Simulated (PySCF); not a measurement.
Mean harmonic wavenumber (cm⁻¹) of eight silicon and germanium compounds: PBE-D3(BJ) beside TPSSh-D3(BJ), computed with PySCF for isolated molecules in the bases named; differences from unrounded values. The eight are the first of their class met in an unordered collection, after screening for sound electronic states; none was chosen by its value. Each level has its own optimised geometry.

| molecule | basis | TPSSh-D3(BJ) | PBE-D3(BJ) | difference |
|---|---|---|---|---|
| C₃H₇ClOSi, SMILES [Si@@H](O)(C)C(Cl)=C | def2-SVP | 1234 | 1200 | -34 |
| CH₄ClFOSi₂, SMILES [Si@@H](Cl)(F)C([SiH3])=O | def2-SVP | 863 | 827 | -36 |
| C2H7FSSi, SMILES C[Si](S)(C)F | def2-SVP | 1257 | (withheld) | (withheld) |
| C2H7NSSi, SMILES N(C)([Si]S)C (connectivity only; charge and spin as stated), neutral, multiplicity 1 | def2-SVP | 1354 | (withheld) | (withheld) |
| C₂H₈FNSi₂, SMILES F[Si@H]1[Si@@H](C)CN1 | def2-SVP | 1240 | 1203 | -37 |
| C₃H₉FOSi, SMILES COC[Si@H](C)F | def2-SVP | 1330 | 1291 | -39 |
| Ge(H)3(NMe2) (C₂H₉GeN), SMILES [N](C)(C)[GeH3] | def2-SVP | 1395 | (withheld) | (withheld) |
| GeH5NO2, SMILES [GeH]([NH2])([OH])[OH] | def2-SVP | 1259 | 1237 | -21 |

Question: Complete the blanks. (The exact figures need the calculation; the answer reports its results.)

Answer: 
- C2H7FSSi, SMILES C[Si](S)(C)F, PBE-D3(BJ): 1222
- C2H7FSSi, SMILES C[Si](S)(C)F, difference: -35
- Ge(H)3(NMe2) (C₂H₉GeN), SMILES [N](C)(C)[GeH3], PBE-D3(BJ): 1352
- Ge(H)3(NMe2) (C₂H₉GeN), SMILES [N](C)(C)[GeH3], difference: -43
- C2H7NSSi, SMILES N(C)([Si]S)C (connectivity only; charge and spin as stated), neutral, multiplicity 1, PBE-D3(BJ): 1314
- C2H7NSSi, SMILES N(C)([Si]S)C (connectivity only; charge and spin as stated), neutral, multiplicity 1, difference: -40

PBE-D3(BJ) lies below TPSSh-D3(BJ) in 8 and above it in 0 of the eight; the mean signed difference is -36 and the largest -43 cm⁻¹.
